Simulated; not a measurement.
Species: C5H9O (charge 0, doublet). It need not be the lowest isomer of its formula. 
Coordinates optimised at B3LYP-D3(BJ)/def2-TZVP:
```
C
H 1 1.0916
H 1 1.0950 2 106.29
C 1 1.4885 2 110.80 3 119.88
H 4 1.0834 1 118.72 2 29.46
C 4 1.4859 5 118.81 1 -168.17
H 6 1.0913 4 111.89 5 -29.84
H 6 1.0949 7 108.23 4 123.05
H 6 1.1017 7 106.47 8 113.80
C 1 1.5373 2 108.34 3 -115.64
H 10 1.0970 1 111.32 2 178.92
H 10 1.0971 11 104.86 1 -120.40
C 10 1.5041 11 107.03 12 -113.76
O 13 1.2034 10 125.09 11 -122.87
H 13 1.1120 14 120.30 10 179.98
```
Charge 0, spin multiplicity 2.

Total electronic energies in hartree. Correlated levels leave the core frozen unless marked. Open shells are spin-unrestricted. Spin-orbit coupling is left out. Non-relativistic. CBS(X,Y): correlation extrapolated as X^-3; Hartree-Fock from the larger set. The bracket is a focal-point correction in the basis named.

```csv
level,program,energy (Eh)
revPBE-D3(BJ)/def2-TZVPD,unnamed code + dftd3,[?]
PBE0-D4/def2-TZVP,unnamed code + dftd4,-270.89355
HSE06-D3(BJ)/def2-TZVPD,unnamed code + dftd3,[?]
MP2/cc-pVTZ,unnamed code,-270.53987
CCSD/cc-pVDZ,unnamed code,-270.33260
CCSD(T)/STO-3G,unnamed code,-266.43288
CCSD(T)/cc-pVDZ,unnamed code,-270.36109
CCSD(T)/cc-pVTZ,unnamed code,-270.63723
"RI-MP2/CBS(cc-pVTZ,cc-pVQZ)+[CCSD(T)-MP2]/cc-pVTZ",unnamed code,-270.7756
```

### Question
Fill in the missing entries.

### Answer

- revPBE-D3(BJ)/def2-TZVPD, energy (Eh): -271.15595
- HSE06-D3(BJ)/def2-TZVPD, energy (Eh): -270.87754
